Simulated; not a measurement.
`FC[SiH2][ZnH]` + H₂S → `FC[SiH2]S` + `[ZnH2]` at 700 K and 1 bar (cleavage of the Si–Zn bond).

Gas-phase electronic energies from the program, PBE0-D4/def2-TZVP geometries. CCSD(T)/CBS is the MP2 limit (def2-TZVPP, def2-QZVPP) plus CCSD(T) − MP2 in def2-TZVPP, frozen cores. This one scheme is used for every species. Scalar relativity is left out up to krypton. One conformer a species, not always the lowest.

```
        species  CCSD(T)/CBS energy (Eh)  H − E (kJ/mol)  S (J/(mol·K))
`FC[SiH2][ZnH]`              -2208.27836           210.8          456.2
            H₂S               -398.97279            64.8          236.9
    `FC[SiH2]S`               -827.71878           217.5          436.3
       `[ZnH2]`              -1779.54550            57.4          237.3
```

H − E and S are ideal-gas, rigid-rotor, harmonic terms from PBE0-D4/def2-TZVP, for one conformer and one mirror image of each species. 1 Eh = 2625.50 kJ/mol, R = 8.31446 J/(mol·K).

Question: By hand: ΔE, ΔH, ΔS and ΔG.

Answer: ΔE = (-827.71878) + (-1779.54550) − (-2208.27836) − (-398.97279) = -0.01313 Eh = -34.5 kJ/mol. Δ(H − E) = 217.5 + 57.4 − 210.8 − 64.8 = -0.7, so ΔH = -35.2 kJ/mol. ΔS = 436.3 + 237.3 − 456.2 − 236.9 = -19.5 J/(mol·K). ΔG = -35.2 − 700 × (-19.5)/1000 = -21.6 kJ/mol.

Question: By hand: the equilibrium constant, and the temperature at which ΔG would vanish if ΔH and ΔS stayed fixed.

Answer: log₁₀ K = −ΔG/(RT ln 10) = 1.6. ΔG = 0 at ΔH/ΔS = 1805 K, though so small a ΔS makes that figure unsure.

TΔS isn't small against ΔH here. A doubt of 5 kJ/mol in ΔE shifts log₁₀ K by 0.4 here. Other conformers and mirror images would add mixing entropy, several J/(mol·K) or more a flexible species. Modes under 60 cm⁻¹, often nearly free rotors, make the harmonic entropy too high. These are equilibria of isolated gas molecules and say nothing of rates. Largest T1 diagnostic: 0.016 (customary marks: 0.02 for closed shells, 0.045 for open ones).

Wall-clock times of runs on species here (3 to 9 atoms): PBE0-D4/def2-TZVPP single point (4 runs), 0.25 to 3.2 s each on 2 to 4 threads; CCSD(T)/def2-QZVPP single point, 8 s on 2 threads; PBE0-D4/def2-TZVP relaxation (4 runs), 0.6 to 29 s each on 2 to 4 threads; MP2/def2-QZVPP single point, 19 s on 2 threads; CCSD(T)/def2-TZVPP single point (2 runs), 0.3 to 84 s each on 2 threads; PBE0-D4/def2-TZVP vibrational analysis (4 runs), 2.9 s to 1.8 min each on 2 to 4 threads. The processor was Arm Neoverse V2 (where recorded). Some hosts were shared, and the program was a development build.
